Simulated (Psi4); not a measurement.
Input for Psi4:
```
memory 2 GB

molecule {
1 2
S     1.75411790   -1.78962887    0.07332880
S     1.52958456   -0.06385551    1.13564303
S     1.91565693    1.61650911    0.04727578
S     0.12771566    2.07563782   -0.95606029
S    -1.36295301    1.78306853    0.41879447
S    -2.36887737    0.11051203   -0.23977795
S    -1.52527058   -1.63948521    0.44497305
S    -0.06997411   -2.09275791   -0.92417688
}

set {
  basis 3-21g
  reference uks
}

energy('pbe0')
print_variables()
```

Question: Estimate the nuclear repulsion energy that PBE0/3-21G in Psi4 1.11 returns for this input.

Answer: 1236.8223 Eh

Question: What total energy does PBE0/3-21G give?

Answer: -3168.1689 Eh

Question: Give the <S^2> at the level PBE0/3-21G.

Answer: 0.758

Question: Give the number of basis functions at the level PBE0/3-21G.

Answer: 104

These values belong to the state on which the SCF converged, which isn't shown to be the lowest.

Question: Roughly what does it cost on one core?

Answer: around 19 core-seconds (rough).
